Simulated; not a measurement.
Results at the PBE0-D4/def2-TZVP geometry: size of the dipole moment (PBE/def2-TZVPP) 0.00 D; LUMO energy (B3LYP/def2-TZVPP) -0.96 eV; size of the dipole moment (B3LYP/def2-TZVPP) 0.00 D.

(1) Which molecule gave them?
A. `CC(C)[NH][Zr]([Cl])([Cl])[NH]C(C)C`
B. `[CH3][Zr]([CH3])([CH3])[CH3]`
C. `C[O][Zr]([CH3])([OH])[Cl]`
D. `C[O][Zr]([NH2])([F])[I]`

Answers

(1) B. The others give `C[O][Zr]([CH3])([OH])[Cl]`: 3.47, -0.94, 3.47; `CC(C)[NH][Zr]([Cl])([Cl])[NH]C(C)C`: 4.04, -1.47, 4.03; `C[O][Zr]([NH2])([F])[I]`: 3.77, -1.20, 3.79.

B3LYP here is the variant with VWN-RPA as its local correlation; programs differ in this.

Wall-clock time of a run on species here: PBE0-D4/def2-TZVP vibrational analysis, 2.6 min. It ran on one NVIDIA H100 GPU, with 2 threads (processor not recorded). Shared GPU; development build.
